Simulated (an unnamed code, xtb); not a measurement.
**Relative energy of two isomers of C4H3FO2Se**

Structure X: `O=C1C[Se]C(F)=CO1`, a singlet. Structure Y: `O=CC1=C(F)[Se]CO1`, a singlet. Both are isolated molecules in the gas phase, relaxed with B3LYP-D3(BJ)/def2-SVP; each stands in its lowest conformer found.

Runs give these differences E(Y) − E(X): GFN2-xTB +19.1 kcal/mol; HF/STO-3G +12.1 kcal/mol (at GFN2-xTB geometries); r2SCAN-D4/def2-SVP +21.4 kcal/mol (at GFN2-xTB geometries).

Task: Estimate E(Y) − E(X) at the level CCSD(T)/def2-SVP + ΔMP2/def2-TZVPP.

Result: Calculated at CCSD(T)/def2-SVP + ΔMP2/def2-TZVPP: E(Y) − E(X) = +19.8 kcal/mol, so structure X lies lower.

The same difference at several levels:

```
                             level               geometry  E(Y) − E(X) (kcal/mol)  departure from the last row (kcal/mol)  job, with rough time for the two
                          GFN2-xTB               GFN2-xTB                     +19.1                                    −0.7                      optimisation
                         HF/STO-3G               GFN2-xTB                     +12.1                                    −7.7               single point, 0.5 s
                r2SCAN-D4/def2-SVP               GFN2-xTB                     +21.4                                    +1.6               single point, 2.6 s
             B3LYP-D3(BJ)/def2-SVP  B3LYP-D3(BJ)/def2-SVP                     +20.6                                    +0.8                optimisation, 50 s
                       HF/def2-SVP  B3LYP-D3(BJ)/def2-SVP                     +22.4                                    +2.6           part of the CCSD(T) run
                      MP2/def2-SVP  B3LYP-D3(BJ)/def2-SVP                     +21.2                                    +1.4           part of the CCSD(T) run
                  CCSD(T)/def2-SVP  B3LYP-D3(BJ)/def2-SVP                     +20.8                                    +1.0                      single point
CCSD(T)/def2-SVP + ΔMP2/def2-TZVPP  B3LYP-D3(BJ)/def2-SVP                     +19.8                                                        single point, 70 s
```

As drawn, both hold the same kinds of bond in the same numbers. Structure X has a 6-membered ring, Y a 5-membered ring.

None of the levels shown reverses the order. The largest departure from CCSD(T)/def2-SVP + ΔMP2/def2-TZVPP is that of HF/STO-3G, 7.7 kcal/mol. The last row adds to CCSD(T) the change of the MP2 difference between the two basis sets, here −1.0 kcal/mol.

With thermal terms from frequencies at re-optimised GFN2-xTB minima (ideal gas, soft modes damped towards free rotors, one conformer each, 298.15 K, 1 atm): the zero-point term adds −0.6 kcal/mol; ΔH is +19.5 and ΔG +18.7 kcal/mol.

The correlated steps freeze 16 core orbitals; the filled d shell of Se is correlated, in a basis made for valence electrons. Run with the unnamed code, xtb 6.7.1; the last row on 4 threads of Intel(R) Xeon(R) Platinum 8488C (Sapphire Rapids) on a shared host.
